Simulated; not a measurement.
Calculated with an electronic-structure code (gas phase, PBE0-D4/def2-TZVP geometries, no zero-point term in ΔE). CCSD(T)/CBS adds triple-zeta CCSD(T) − MP2 to the extrapolated MP2 energy (def2 sets, frozen cores). This one scheme is used for every species. Functionals use def2-TZVPP. B3LYP here is the variant with VWN-RPA as its local correlation; programs differ in this. For Ge outer-core shells are correlated without core-valence functions, which leaves a few kJ/mol of doubt a bond. Scalar relativity is left out up to krypton. One conformer a species, not always the lowest.

Consider the cleavage of the Si–Ge bond: `[SiH3][GeH]1[CH2][NH]1` + `NBO` → `OBN[SiH3]` + `[CH2]1[NH][GeH2]1`.

Is it downhill or uphill in electronic energy at CCSD(T)/CBS, and by how much? (Estimate.)

The calculation gave: Downhill: ΔE = -0.17 eV.

What do these levels give: r2SCAN-D4, PBE0-D4, ωB97X-V, B2PLYP, r2SCAN, PBE0, B3LYP, MP2/def2-TZVPP, SCS-MP2/def2-TZVPP, CCSD/def2-TZVPP, HF/def2-QZVPP, MP2/CBS(def2)? (An estimate is asked.)

The program gave: r2SCAN-D4 -0.10, PBE0-D4 -0.05, ωB97X-V -0.19, B2PLYP -0.18, r2SCAN -0.10, PBE0 -0.05, B3LYP -0.14, MP2/def2-TZVPP -0.20, SCS-MP2/def2-TZVPP -0.24, CCSD/def2-TZVPP -0.21, HF/def2-QZVPP -0.40, MP2/CBS(def2) -0.19 eV.

Largest T1 diagnostic among the species: 0.013.

In def2-TZVPP, CCSD(T) changes the Hartree–Fock value by +0.20 eV (the triples alone add +0.03 eV) and MP2 changes it by +0.18 eV. From PBE to PBE0 (25 % exact exchange), in def2-TZVPP and without D4, ΔE moves by −0.07 eV.

Wall-clock times of runs on species here (7 to 11 atoms): PBE0-D4/def2-TZVPP single point (4 runs), 1.8 to 3.8 s each on 2 to 4 threads; PBE0-D4/def2-TZVP vibrational analysis (3 runs), 62 to 94 s each on 2 threads. They ran on Arm Neoverse V1 or Intel Xeon 6975P-C (where recorded). Some hosts were shared, so the times are rough. The program was a development build.
